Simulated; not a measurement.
Isolated molecules relaxed with PBE0-D4/def2-TZVP; ΔE leaves out vibrations. CCSD(T)/CBS adds triple-zeta CCSD(T) − MP2 to the extrapolated MP2 energy (def2 sets, frozen cores). Functionals use def2-TZVPP. For Se outer-core shells are correlated without core-valence functions, which leaves a few kJ/mol of doubt a bond. Scalar relativity is left out up to krypton. One conformer a species, not always the lowest.

Reaction (formal exchange of groups at the Se–Si bond): `C[SiH2][Se]C` + `C#COC=C` → `C#C[Se]C` + `C=CO[SiH2]C`

`C[SiH2][Se]C`:

Z-matrix (Å, degrees):
```
C
Si 1 1.868
H 1 1.092 2 111.0
H 1 1.093 2 110.3 3 119.6
H 1 1.092 2 110.6 3 -120.2
Se 2 2.273 1 113.0 3 60.7
H 2 1.490 1 109.4 3 -61.0
H 2 1.486 1 111.1 3 178.2
C 6 1.958 2 97.0 1 -65.2
H 9 1.088 6 110.6 2 66.2
H 9 1.089 6 106.5 2 -175.0
H 9 1.088 6 110.2 2 -56.4
```

`C#COC=C`:

Cartesian coordinates in Å:
```
C -1.429 -1.565 0.779
C -1.214 -0.578 0.135
O -1.036 0.491 -0.574
C 0.241 1.017 -0.658
C 1.315 0.522 -0.074
H -1.630 -2.440 1.347
H 0.217 1.900 -1.281
H 2.263 1.022 -0.214
H 1.274 -0.368 0.540
```

`C#C[Se]C`:

Cartesian coordinates in Å:
```
C 0.172 0.298 2.324
C 0.191 -0.360 1.315
Se 0.235 -1.412 -0.170
C -0.139 -0.025 -1.486
H 0.154 0.881 3.215
H -1.113 0.415 -1.287
H 0.645 0.728 -1.457
H -0.144 -0.525 -2.454
```

`C=CO[SiH2]C`:

Cartesian coordinates in Å:
```
C 0.028 -1.060 -1.737
C -0.822 -0.051 -1.592
O -1.212 0.524 -0.437
Si -0.651 0.188 1.093
C 1.112 0.735 1.311
H 0.247 -1.429 -2.729
H 0.510 -1.549 -0.898
H -1.301 0.412 -2.451
H -0.784 -1.269 1.366
H -1.562 0.948 1.981
H 1.210 1.807 1.126
H 1.440 0.536 2.336
H 1.785 0.208 0.631
```

```tsv
level	ΔE (kJ/mol)
PBE-D4	-75.1
PBE0-D4	-77.8
PBE	-75.2
r2SCAN	-86.9
```

(1) What does CCSD(T)/CBS give? (Best estimate.)

Largest T1 diagnostic among the species: 0.013.

## Answers

(1) The program gave: -94.7 kJ/mol. The listed levels differ from it by 19.6, 16.9, 19.5, 7.8 kJ/mol.

CCSD(T)/CBS has its own doubt, a few kJ/mol and more with outer-core shells, so smaller differences from it don't rank the levels.

Wall times of runs on species here (8 to 13 atoms): PBE-D4/def2-TZVPP single point (4 runs), 2 to 25 s each on 2 to 4 threads, plus one NVIDIA H100 GPU for one of the runs; PBE0-D4/def2-TZVPP single point (4 runs), 2.2 to 23 s each on 2 to 4 threads, plus one NVIDIA H100 GPU for one of the runs; CCSD(T)/def2-TZVPP single point (4 runs), 25 s to 1.8 min each on 2 to 4 threads, plus one NVIDIA H100 GPU for one of the runs; PBE0-D4/def2-TZVP vibrational analysis (2 runs), 2.3 min each on 2 to 4 threads. They ran on AMD EPYC 7R13 or Arm Neoverse V1 (where recorded). Some hosts and some GPUs were shared, so the times are rough. The program was a development build.
